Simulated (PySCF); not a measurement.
**³¹P chemical shifts**

- shieldings: GIAO PBE0/pcSseg-1
- GFN2-xTB geometry
- run in PySCF
- no solvent model, one conformer, equivalent nuclei averaged, no relativistic terms

Shieldings were converted by a linear fit to measured shifts: ³¹P (scatter 18.1 ppm rms vs H3PO4, solution or neat liquid). Occasional misses reach two or three times the rms, and more in compound classes unlike the fitted ones.

(1) Give the ³¹P shifts of `C#CCP=C=COC`, `N#Cc1cpcpc1C#N`, `[SiH3]C/P=P\c1ccoc1`.

(2) Match the shifts 171.5, 97.8, -178.3, -223.5 ppm to `C=Cc1coc(C)p1`, `C/C=P\c1ccco1`, `CC(C)[SiH2]/C=C\[SiH2]P`, `O=C=PC1=CCCC1`.

## Answers

(1) 
```
                                                  compound                                         environment  δ (ppm)
                                               C#CCP=C=COC                            phosphorus bonded to 2 C    112.4
 [N:1]#[C:2][c:3]1[cH:4][p:5][cH:6][p:7][c:8]1[C:9]#[N:10]  P7: phosphorus bonded to 2 C, in a 6-membered ring    248.2
 [N:1]#[C:2][c:3]1[cH:4][p:5][cH:6][p:7][c:8]1[C:9]#[N:10]  P5: phosphorus bonded to 2 C, in a 6-membered ring    235.7
[SiH3:1][CH2:2]/[P:3]=[P:4]\[c:5]1[cH:6][cH:7][o:8][cH:9]1                       P3: phosphorus bonded to C, P    520.2
[SiH3:1][CH2:2]/[P:3]=[P:4]\[c:5]1[cH:6][cH:7][o:8][cH:9]1                       P4: phosphorus bonded to C, P    434.5
```

(2) 171.5: C/C=P\c1ccco1 (phosphorus bonded to 2 C); 97.8: C=Cc1coc(C)p1 (phosphorus bonded to 2 C, in a 5-membered ring); -178.3: O=C=PC1=CCCC1 (phosphorus bonded to 2 C); -223.5: CC(C)[SiH2]/C=C\[SiH2]P (phosphorus bonded to Si, 2 H).

Timing: 7 timed runs behind this (PBE0/pcSseg-1 NMR shielding; inputs of 12 to 23 atoms) took 24 s to 1.7 min of wall time each (median 64 s), on one thread of various Arm Neoverse processors (where recorded). Some hosts were shared, so the times are rough.
